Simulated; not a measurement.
The numbers below are computed, except where a source is named.
Excited configurations of the actinium ion Ac+: one electron is placed in a higher orbital outside [Rn] 7s1. The ground configuration is [Rn] 7s2. Code: a radial shooting solver on a logarithmic mesh with Libxc functionals. Model: scalar-relativistic Kohn-Sham, PBE, spin-polarised, spherical densities, finite nucleus; open shells are filled with parallel spins first (spin-orbit coupling, left out, can overturn this in heavy ions); Fermi nuclear charge, rms radius 5.6697 fm. Excitation = E - E(ground); binding = E(ion) - E, where the ion is the core of charge +2; n* = 2/sqrt(2 binding) in atomic units, and the quantum defect is n - n*.

| outer orbital | excitation (eV) | binding (eV) | quantum defect | eigenvalue (eV) | <r> (bohr) |
|---|---|---|---|---|---|
| 5f | 3.157 | 8.594 | 2.484 | -4.055 | 2.280 |
| 6d | 0.598 | 11.154 | 3.791 | -7.872 | 3.185 |
| 6f | 8.022 | 3.730 | 2.180 | -2.606 | 8.211 |
| 7p | 3.244 | 8.508 | 4.471 | -6.544 | 4.931 |
| 7d | 6.963 | 4.789 | 3.629 | -3.627 | 7.631 |
| 7f | 9.205 | 2.547 | 2.378 | -1.937 | 14.22 |

The Delta-SCF ionisation energy is 11.752 eV (NIST Atomic Spectra Database: 11.75 eV, semi-empirical). Self-interaction in the functional shifts the binding energies and quantum defects, so they are the method's values and not measured ones.

Time and hardware: 8 timed runs behind this took 0.4 to 0.53 s of wall time each (median 0.43 s), on one thread (processor not recorded).
